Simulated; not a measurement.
Reactions of CH6FInSi (`F[CH2][InH][SiH3]`).

Computed with an electronic-structure code on PBE0-D4/def2-TZVP structures; ΔE is electronic, products minus reactants. CBS: MP2 limit from def2 TZ/QZ plus the TZ coupled-cluster correction, frozen cores. This one scheme is used for every species. def2 core potentials past Kr. For Ga, Ge, In outer-core shells are correlated without core-valence functions, which leaves a few kJ/mol of doubt a bond. Scalar relativity is left out up to krypton. One conformer a species, not always the lowest.

Question: Order these by ΔE at CCSD(T)/CBS, lowest first. (Best estimate.)
A. `F[CH2][InH][SiH3]` + `[SiH3]S` → `FCS[SiH3]` + `[SiH3][InH2]`
B. `F[CH2][InH][SiH3]` + `C=NC` → `C=NC[SiH3]` + `F[CH2][InH2]`
C. `F[CH2][InH][SiH3]` + `F[CH]1[S][GeH2]1` → `F[CH2][InH][F]` + `[SiH3][CH]1[S][GeH2]1`
D. `F[CH2][InH][SiH3]` + `NCCO` → `OCCN[SiH3]` + `F[CH2][InH2]`
E. `F[CH2][InH][SiH3]` + `O[SiH2]S` → `O[SiH2]S[SiH3]` + `F[CH2][InH2]`
F. `F[CH2][InH][SiH3]` + `OBO` → `OBOCF` + `[SiH3][InH2]`
G. `F[CH2][InH][SiH3]` + `[OH][Ga]([F])[F]` → `[F][Ga]([F])[O][SiH3]` + `F[CH2][InH2]`

Answer: C (-1.71 eV), G (-0.64 eV), E (-0.29 eV), D (-0.11 eV), A (+0.11 eV), F (+0.20 eV), B (+0.45 eV).

Largest T1 diagnostic: 0.015, for `F[CH2][InH][F]`.

Wall times of runs on species here (5 to 14 atoms): PBE0-D4/def2-TZVP relaxation (18 runs), 7.5 s to 2.4 min each; PBE0-D4/def2-TZVP vibrational analysis (14 runs), 28 s to 4.9 min each. They ran on 2 to 4 threads of various AMD EPYC, Arm Neoverse and Intel Xeon processors (where recorded). Some hosts were shared, and the program was a development build.
